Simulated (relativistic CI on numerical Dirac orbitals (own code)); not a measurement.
## Pa⁶¹⁺: sensitivity of the levels to the model

Base calculation: Dirac-Coulomb-Breit CI, separate exchange-only KLI orbitals for each configuration, a model potential for QED, unscaled Slater integrals.

CI space (outside the closed core [Ar]): 3d10 4s2, 3d10 4s 4p, 3d10 4p2, 3d10 4s 4d, 3d10 4s 4f, 3d10 4d2, 3d10 4p 4d, 3d10 4f2, 3d10 4p 4f, 3d10 4d 4f, 3d10 4s 5s, 3d10 4s 5p, 3d10 4s 5d, 3d10 4s 5f, 3d10 4s 5g, 3d10 4s 6s, 3d10 4s 6p, 3d10 4s 6d, 3d10 4s 6f, 3d9 4s2 4p, 3d10 4s 7s, 3d9 4s2 4d, 3d9 4s2 4f, 3d9 4s2 5s, 3d9 4s2 5p, 3d9 4s2 5d. Double excitations out of closed p, d and f shells are left out; levels of such configurations are missing from the list, as are those of other unlisted configurations, and high levels can miss mixing partners. These lack a partner that the ground configuration has and come out too high: 3d9 4s2 4p, 3d9 4s2 4d, 3d9 4s2 4f, 3d9 4s2 5s, 3d9 4s2 5p.

The lowest level and the first level of each name with at least 55 % of one term (blank where a level has no safe partner in the second run):

| Level | Base (eV) | Shift (eV) |
| --- | --- | --- |
| 3d10 4s2 1S_0 | 0.00 | 0.00 |
| 3d10 4s 4p 3P°_0 | 127.83 | -2.78 |
| 3d10 4s 4p 3P°_1 | 138.53 | -2.68 |
| 3d10 4p2 3P_0 | 291.33 | -5.46 |
| 3d10 4s 4p 3P°_2 | 429.62 | +0.24 |
| 3d10 4s 4p 1P°_1 | 452.62 | +0.20 |
| 3d10 4p2 3P_1 | 583.75 | -2.46 |
| 3d10 4p2 1D_2 | 585.47 | -2.19 |
| 3d10 4s 4d 3D_1 | 649.91 | +1.10 |
| 3d10 4s 4d 3D_2 | 656.60 | +1.14 |
| 3d10 4s 4d 3D_3 | 711.57 | +2.35 |
| 3d10 4s 4d 1D_2 | 723.10 | +2.16 |
| 3d10 4p 4d 3F°_2 | 784.31 | -1.46 |
| 3d10 4p2 3P_2 | 889.36 | +0.59 |
| 3d10 4p2 1S_0 | 900.86 | +0.45 |
| 3d10 4s 4f 3F°_2 | 939.31 | +2.90 |
| 3d10 4s 4f 3F°_3 | 940.32 | +3.02 |
| 3d10 4s 4f 3F°_4 | 956.67 | +3.80 |
| 3d10 4s 4f 1F°_3 | 963.13 | +3.61 |
| 3d10 4p 4f 3G_3 | 1080.39 | +0.41 |
| 3d10 4p 4d 3P°_0 | 1100.55 | +1.31 |
| 3d10 4p 4d 3P°_1 | 1102.34 | +1.46 |

At this charge energies of transitions that change n are usually good to better than 1 %, and those within a shell (Δn = 0) to a few per cent.

One thing was changed in a second run, which moved the levels as shown. Which?
A. QED terms removed
B. Breit term removed
C. configuration mixing switched off
D. valence Slater integrals scaled by 0.9

B. Breit term removed. The Breit term mainly narrows fine-structure intervals, so removing it widens them.

LS names give the leading component of a level, which can be under half, so a name can repeat, a term be missing and a line seem to break the LS rules.

Of two timed runs behind this, the shorter needed 0.82 s of wall time and the longer 1.7 s, on one thread of Arm Neoverse V2. The hosts were shared with other jobs, which can slow a run.
